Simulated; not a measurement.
Values are calculated unless marked as measured or tabulated.
Neutral francium inside a hard spherical wall (all orbitals vanish at R), configuration held at [Rn] 7s1 and not refilled when levels cross. Code: a radial shooting solver on a logarithmic mesh with Libxc functionals. Model: scalar-relativistic Kohn-Sham, LDA (Slater exchange, VWN5 correlation), spin-polarised, spherical densities, finite nucleus; open shells are filled with parallel spins first (spin-orbit coupling, left out, can overturn this in heavy ions); Fermi nuclear charge, rms radius 5.6951 fm. Eigenvalues in eV for spin up, with the zero of energy where the potential of the charges vanishes at infinity; a dash marks a level that is unbound or too diffuse for the functional's potential to be trusted. A positive occupied level is held by the wall or, in an anion where self-interaction has pushed it up, behind a barrier. The pressure on the wall is -dE/dV.

[
 {"R (bohr)": "free", "E (hartree)": "-24235.9766", "kinetic (hartree)": "27869.776", "e(5d)": "-57.686", "e(6s)": "-28.635", "e(6p)": "-12.348", "e(7s)": "-2.497", "e(7p, empty)": "-0.744", "e(6d, empty)": "-0.430", "pressure (GPa)": "0"},
 {"R (bohr)": "12", "E (hartree)": "-24235.9753", "kinetic (hartree)": "27869.788", "e(5d)": "-57.582", "e(6s)": "-28.532", "e(6p)": "-12.250", "e(7s)": "-2.406", "e(7p, empty)": "-0.392", "e(6d, empty)": "-0.235", "pressure (GPa)": "0.0166"},
 {"R (bohr)": "10", "E (hartree)": "-24235.9707", "kinetic (hartree)": "27869.818", "e(5d)": "-57.379", "e(6s)": "-28.335", "e(6p)": "-12.064", "e(7s)": "-2.175", "e(7p, empty)": "0.202", "e(6d, empty)": "0.069", "pressure (GPa)": "0.103"},
 {"R (bohr)": "7", "E (hartree)": "-24235.9205", "kinetic (hartree)": "27870.053", "e(5d)": "-56.424", "e(6s)": "-27.436", "e(6p)": "-11.241", "e(7s)": "-0.382", "e(7p, empty)": "3.788", "e(6d, empty)": "1.642", "pressure (GPa)": "2.12"},
 {"R (bohr)": "4", "E (hartree)": "-24234.8555", "kinetic (hartree)": "27874.762", "e(5d)": "-48.235", "e(6s)": "-20.684", "e(6p)": "-4.207", "e(7s)": "21.413", "e(7p, empty)": "35.295", "e(6d, empty)": "14.528", "pressure (GPa)": "214"},
 {"R (bohr)": "3", "E (hartree)": "-24231.1923", "kinetic (hartree)": "27889.099", "e(5d)": "-34.274", "e(6s)": "-7.695", "e(6p)": "12.251", "e(7s)": "69.256", "e(7p, empty)": "94.094", "e(6d, empty)": "40.763", "pressure (GPa)": "2010"},
 {"R (bohr)": "2.5", "E (hartree)": "-24224.6171", "kinetic (hartree)": "27913.117", "e(5d)": "-18.869", "e(6s)": "11.015", "e(6p)": "36.831", "e(7s)": "133.78", "e(7p, empty)": "169.02", "e(6d, empty)": "76.704", "pressure (GPa)": "7900"},
 {"R (bohr)": "1.5", "E (hartree)": "-24127.9276", "kinetic (hartree)": "28222.010", "e(5d)": "104.51", "e(6s)": "242.47", "e(6p)": "315.38", "e(7s)": "704.97", "e(7p, empty)": "791.36", "e(6d, empty)": "409.16", "pressure (GPa)": "310000"}
]

Timing: 8 timed runs behind this needed 0.27 to 0.35 s of wall time each (median 0.3 s), on one thread (processor not recorded).
